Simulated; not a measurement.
Compare A (`C[AsH]C[SiH3]`) with its isomer B (`[SiH3]CC[AsH2]`).

Gas-phase electronic energies from the program, PBE0-D4/def2-TZVP geometries. CCSD(T)/CBS is the MP2 limit (def2-TZVPP, def2-QZVPP) plus CCSD(T) − MP2 in def2-TZVPP, frozen cores. Functionals use def2-TZVPP. B3LYP here is the variant with VWN-RPA as its local correlation; programs differ in this. For As outer-core shells are correlated without core-valence functions, which leaves a few kJ/mol of doubt a bond. Scalar relativity is left out up to krypton. One conformer a species, not always the lowest.

A:

Z-matrix (Å, degrees):
```
C
As 1 1.969
H 1 1.090 2 111.8
H 1 1.091 2 109.1 3 121.3
H 1 1.091 2 108.4 3 -120.8
C 2 1.976 1 98.2 3 47.7
H 2 1.527 1 95.3 3 -48.4
Si 6 1.870 2 112.7 1 -156.5
H 6 1.094 2 106.9 1 83.4
H 6 1.093 2 110.0 1 -33.6
H 8 1.488 6 110.4 2 -53.2
H 8 1.488 6 110.0 2 66.5
H 8 1.489 6 110.9 2 -173.5
```

B:

```xyz
13

Si    1.1470   -1.6065   -0.3959
C     0.4857    0.1360   -0.1373
C    -0.9736    0.1559    0.2906
As   -1.7793    1.9398    0.5939
H     0.3561   -2.3029   -1.4476
H     2.5757   -1.5807   -0.8126
H     1.0322   -2.3895    0.8652
H     0.6184    0.6998   -1.0666
H     1.1092    0.6371    0.6105
H    -1.1201   -0.3943    1.2248
H    -1.6113   -0.3309   -0.4532
H    -1.2276    2.5578   -0.6867
H    -0.6124    2.4783    1.4149
```

Q: Which is lower in electronic energy at CCSD(T)/CBS, and by how much? (An estimate is asked.)

A: The calculation gave: A, by 27.5 kJ/mol.

Q: Give E(B) − E(A) in kJ/mol with B3LYP-D4, r2SCAN-D4, ωB97M-V, CCSD(T)/def2-TZVPP, CCSD/def2-TZVPP, HF/def2-TZVPP, PBE0-D4. (An estimate is asked.)

A: the program gave: B3LYP-D4 25.9, r2SCAN-D4 27.0, ωB97M-V 26.8, CCSD(T)/def2-TZVPP 28.5, CCSD/def2-TZVPP 27.9, HF/def2-TZVPP 26.4, PBE0-D4 25.4. None reverses the order clearly.

Largest T1 diagnostic: 0.011.

Wall times of runs on species here (13 atoms): PBE0-D4/def2-TZVPP single point (2 runs), 4.2 to 6 s each; B3LYP-D4/def2-TZVPP single point (2 runs), 7 to 9.1 s each; B97M-V/def2-TZVPP single point, 12 s; MP2/def2-QZVPP single point (2 runs), 28 to 37 s each; PBE0-D4/def2-TZVP relaxation (2 runs), 37 to 64 s each; CCSD(T)/def2-TZVPP single point (2 runs), 4.1 to 5.3 min each. They ran on 4 threads of Arm Neoverse V1 or virtual AMD Turin. The hosts were shared, and the program was a development build.
